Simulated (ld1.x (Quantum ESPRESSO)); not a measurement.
**Building the PAW potential for ruthenium (PBE, fully relativistic).**

ruthenium, PAW, made with ld1.x (Quantum ESPRESSO) 7.5 (PBE, fully relativistic). Core [Kr], reference 4d7 5s0 5p1. Waves: 5s (bound, empty): rcut 2.40, rcutus 3.20 bohr; 5s channel at 2.85 Ry: rcut 2.40, rcutus 3.20 bohr; 5p (bound): rcut 1.05, rcutus 1.25 bohr; 5p channel at 0.3 Ry: rcut 1.05, rcutus 1.25 bohr; 4d (bound): rcut 1.70, rcutus 2.20 bohr; 4d channel at 0.1 Ry: rcut 1.70, rcutus 2.20 bohr. Local part: all-electron potential smoothed inside 1.60 bohr (lloc = -1). Core correction: a·sin(br)/r model core, default radius (ld1.x builds one for every PAW set, though the input has nlcc=.false.). Augmentation charge: BG, radius 1.00 bohr.

Open shells are filled in proportion to 2j + 1 (rel_dist='average').

All-electron outer shells of the reference configuration (PBE, scalar-relativistic, ld1.x):

| shell | level (eV) | outermost node (bohr) | outermost maximum (bohr) |
| --- | --- | --- | --- |
| 4s | -77.99 | 0.48 | 0.92 |
| 4p | -48.05 | 0.49 | 0.98 |
| 4d | -6.76 | 0.48 | 1.21 |
| 5s | -5.32 | 1.23 | 2.69 |
| 5p | -1.72 | 1.41 | 3.77 |

Task: Is a potential produced?

Result: No. ld1.x (Quantum ESPRESSO) 7.5 stopped with "run_pseudo: Errors in PS-KS equation": the pseudo-atom solver did not find the valence states with the expected number of nodes, which is the usual sign of a ghost state. The 5p radius of 1.25 bohr lies inside the outermost node of the all-electron wave at 1.41 bohr. Before that it printed "Warning: n=2, l=1 expected 0 nodes, found 1".

The calculation behind this lasted 0.86 s of wall time on one thread (processor not recorded).
